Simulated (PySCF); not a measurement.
Nuclear quadrupole coupling in Au(CO)F

Compound: Au(CO)F, CAuFO (singlet state).
Bonds: Au1–C2, Au1–F4, C2–O3.

Field gradients from the PBE0/pcSseg-1 (def2-TZVP on Au) density (PySCF, non-relativistic but for the core potentials past Kr), principal values in atomic units, ordered |Vxx| ≤ |Vyy| ≤ |Vzz|:

```tsv
atom	Vxx	Vyy	Vzz
O3	0.1716	0.1716	-0.3432
```

Question: Find the asymmetry η = (Vxx − Vyy)/Vzz and the couplings χ = eQV/h (234.96 MHz × Q in barn × V in au), with Q(17O) = −0.0256 b.

Answer: 
```json
{"atom": "O3", "environment": "oxygen bonded to C", "nucleus": "17O", "η": "0.00", "χzz (MHz)": "2.064", "χxx (MHz)": "-1.032", "χyy (MHz)": "-1.032"}
```

The gradient is axial or nearly so (η below 0.05) at O3. 

Question: What is Vzz at O3 in SI units (1 au = 9.71736 × 10²¹ V/m²)?

Answer: -0.3432 au = -3.335 × 10²¹ V/m².

Question: And the gradient at the other heavy atoms, for which no coupling is worked out here?

Answer: 
```csv
atom,environment,Vzz (au),η
C2,carbon bonded to Au and O,-0.746,0.00
F4,fluorine bonded to Au,1.642,0.00
```

Geometry: PBE0-D3(BJ)/def2-SVP; no solvent, vibrations or thermal averaging. Atoms past krypton carry effective core potentials; spin–orbit coupling is left out. The small basis limits the accuracy of the gradients.

Cost: the PBE0/pcSseg-1 Au:def2-TZVP NMR shielding run behind this (4 atoms in its input) took 5.3 s (wall time) on one thread (processor not recorded).
